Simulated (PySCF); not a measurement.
**Electron correlation in Fm²⁺ (fermium, charge +2)**

[Rn] 5f11 6d1, one real determinant (an excited configuration). Calculation: PySCF 2.14, in cc-pVDZ-X2C (9s8p6d4f1g, 100 functions); the spin-free X2C one-electron Hamiltonian (Gaussian nucleus). Frozen: [Kr] 4d10 4f14; 38 electrons correlated.

MP2 pair energies summed by pair of shells (mhartree):

```json
{"pair": "5f-5f", "energy": "-275.33", "share (%)": "25.0"}
{"pair": "5f-6p", "energy": "-240.29", "share (%)": "21.9"}
{"pair": "5d-5f", "energy": "-173.41", "share (%)": "15.8"}
{"pair": "6p-6p", "energy": "-88.28", "share (%)": "8.0"}
{"pair": "5d-5d", "energy": "-57.83", "share (%)": "5.3"}
{"pair": "5d-6p", "energy": "-57.01", "share (%)": "5.2"}
{"pair": "5f-6s", "energy": "-44.37", "share (%)": "4.0"}
{"pair": "5p-5d", "energy": "-24.21", "share (%)": "2.2"}
{"pair": "5p-5f", "energy": "-22.46", "share (%)": "2.0"}
{"pair": "6s-6p", "energy": "-22.09", "share (%)": "2.0"}
{"pair": "5d-6s", "energy": "-21.26", "share (%)": "1.9"}
{"pair": "6p-6d", "energy": "-19.73", "share (%)": "1.8"}
{"pair": "5f-6d", "energy": "-18.45", "share (%)": "1.7"}
{"pair": "5p-6p", "energy": "-5.90", "share (%)": "0.5"}
{"pair": "5p-5p", "energy": "-5.68", "share (%)": "0.5"}
{"pair": "5s-5d", "energy": "-4.00", "share (%)": "0.4"}
{"pair": "6s-6s", "energy": "-3.83", "share (%)": "0.3"}
{"pair": "5s-5f", "energy": "-3.32", "share (%)": "0.3"}
{"pair": "5p-6s", "energy": "-3.11", "share (%)": "0.3"}
{"pair": "5d-6d", "energy": "-3.09", "share (%)": "0.3"}
{"pair": "5s-5p", "energy": "-2.33", "share (%)": "0.2"}
{"pair": "6s-6d", "energy": "-1.97", "share (%)": "0.2"}
{"pair": "5s-6p", "energy": "-0.45", "share (%)": "0.0"}
{"pair": "5s-5s", "energy": "-0.42", "share (%)": "0.0"}
{"pair": "5p-6d", "energy": "-0.23", "share (%)": "0.0"}
{"pair": "5s-6s", "energy": "-0.18", "share (%)": "0.0"}
{"pair": "5s-6d", "energy": "-0.02", "share (%)": "0.0"}
```

Total MP2 correlation energy: -1099.3 mhartree.

Same-spin part -429.25 and opposite-spin part -670.01 mhartree; SCS-MP2 scales them by 1/3 and 6/5 to -947.09 mhartree.

The reference is one real determinant that mixes LS terms of this configuration.

This basis was not built for core-valence correlation, so the inner-shell part is incomplete.
